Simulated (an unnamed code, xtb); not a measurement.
One start relaxed at several levels (xtb for GFN2-xTB, else the unnamed code in def2-TZVP with def2 ECPs; the unnamed code runs unrestricted): SbTe2, start arrangement: linear chain, atoms in the order Sb-Te-Te.

```xyz
3

Sb    -0.8811    -1.8678    -1.9660
Te     0.0000     0.0000     0.0000
Te     0.8811     1.8678     1.9660
```
Charge 0, spin multiplicity 2.

The start has about C∞v symmetry, which a relaxation tends to keep; saddle points are then followed down their imaginary modes, and whether a run stops on one can hang on numerical noise. Bonds are judged by distance (1.2 times the sum of covalent radii, 1.32 for bridging hydrogen, 1.5 where pieces are held stiffly; atoms across a flat four-ring of two O, N, S or halogen bridges, and doubly bridged s-block atoms, are not joined).

The multiplicity alone is fixed; the levels may sit in different spatial states.

```
level                    first stationary point  lowering from it (kcal/mol)                                 final structure  point group  Sb–Te bonds (Å)  Te–Te bonds (Å)  lowest mode (cm⁻¹)  rough cost (core-s, shared machine)
-----------  ----------------------------------  ---------------------------  ----------------------------------------------  -----------  ---------------  ---------------  ------------------  -----------------------------------
GFN2-xTB                                minimum                          0.0  network as at the start; a bent chain Sb–Te–Te           Cs            2.625            2.653                  51                                    -
PBE0-D3(BJ)  saddle of order 2, 116i, 116i cm⁻¹                         28.2  network as at the start; a bent chain Sb–Te–Te           Cs       (withheld)       (withheld)                  44                                 1000
```

**Question.** Estimate the withheld PBE0-D3(BJ) entries.

**Answer.** 
- PBE0-D3(BJ), Sb–Te bonds (Å): 2.698
- PBE0-D3(BJ), Te–Te bonds (Å): 2.620

Spin–orbit coupling is left out, which matters for heavy atoms. The multiplicity was held at 2; other spin states were not compared, and one may lie lower.
GFN2-xTB: Another start of this set ends 14.9 kcal/mol lower at this level ([Sb]1[Te][Te]1; C2v).
GFN2-xTB: The run left the line of its start without a push: numerical noise or an electronic solution of lower symmetry bent it.
GFN2-xTB: This xTB method has no spin polarisation; the multiplicity only sets the occupations.
PBE0-D3(BJ): Another start of this set ends 22.3 kcal/mol lower at this level ([Sb]1[Te][Te]1; C2v).
PBE0-D3(BJ): At the first point: <S²> is 2.08 against 0.75 for a pure state, so the energy is that of a mixture of spin states.
PBE0-D3(BJ): At the end point: <S²> is 1.49 against 0.75 for a pure state, so the energy is that of a mixture of spin states.
